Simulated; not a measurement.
RuCp(CO)2Et (C9H10O2Ru), relaxed as a triplet with UKS PBE-D4/def2-SVP, starting from the PBE-D4/def2-SVP geometry of the neutral singlet. Force threshold 0.03 eV/Å.

In the def2 sets Ru takes a core potential; there is no spin–orbit coupling. At PBE-D4/def2-SVP a singlet of charge 0 lies 2.38 eV below the triplet, each at its own geometry.

Start:

```csv
atom,x (Å),y (Å),z (Å)
Ru1,-0.4886,-0.3190,0.4545
C2,1.2584,-0.8334,-0.9612
C3,0.0330,-0.9803,-1.6831
C4,-0.7276,-2.0361,-1.0508
C5,0.0271,-2.5175,0.0593
C6,1.2612,-1.7655,0.1243
H7,2.0504,-0.1091,-1.1848
H8,-0.2621,-0.4179,-2.5766
H9,-1.7072,-2.4057,-1.3759
H10,-0.2704,-3.3228,0.7414
H11,2.0689,-1.9092,0.8512
C12,-0.7634,-0.4077,2.2801
O13,-0.9361,-0.5088,3.4301
C14,-2.0914,0.5755,0.2343
O15,-3.1139,1.1165,0.0746
C16,0.4683,1.5897,0.7519
C17,0.4202,2.5106,-0.4617
H18,1.5147,1.3356,1.0230
H19,0.0294,2.1002,1.6313
H20,1.0016,3.4434,-0.2788
H21,0.8432,2.0408,-1.3740
H22,-0.6159,2.8208,-0.7091
```

Task: Estimate the energy that the relaxation releases and the steps that it takes.

Result: 1.38 eV, in 31 steps; 1.8 min on 2 threads of AMD EPYC 7R13 on a shared host and a share (18 GiB) of an NVIDIA H100 80GB HBM3. No frequencies were taken in this run, so the end may be a saddle point.

Task: Does the start keep its bonding and symmetry?

Result: By distances, no bond broke or formed. The bond that changes most is Ru1–C4, from 2.30 to 2.50 Å (atoms count from 1).

Task: Predict the relaxed structure.

Result: 
Cartesian coordinates in Å:
```
Ru -0.501 -0.165 0.369
C 1.258 -0.875 -1.082
C 0.063 -1.190 -1.815
C -0.653 -2.186 -1.087
C 0.061 -2.444 0.126
C 1.281 -1.676 0.101
H 2.035 -0.167 -1.396
H -0.239 -0.748 -2.772
H -1.631 -2.603 -1.356
H -0.225 -3.166 0.900
H 2.068 -1.691 0.864
C -0.977 -0.096 2.136
O -1.247 -0.062 3.272
C -2.384 0.313 -0.114
O -3.187 1.171 -0.069
C 0.756 1.488 0.845
C 0.345 2.542 -0.179
H 1.814 1.181 0.726
H 0.630 1.860 1.880
H 0.970 3.460 -0.066
H 0.473 2.197 -1.227
H -0.711 2.859 -0.055
```
Bond lengths: 8 × C–Ru 1.83 to 2.50 Å; 6 × C–C 1.43 to 1.53 Å; 2 × C–O 1.17 to 1.18 Å; 10 × C–H 1.10 to 1.12 Å.
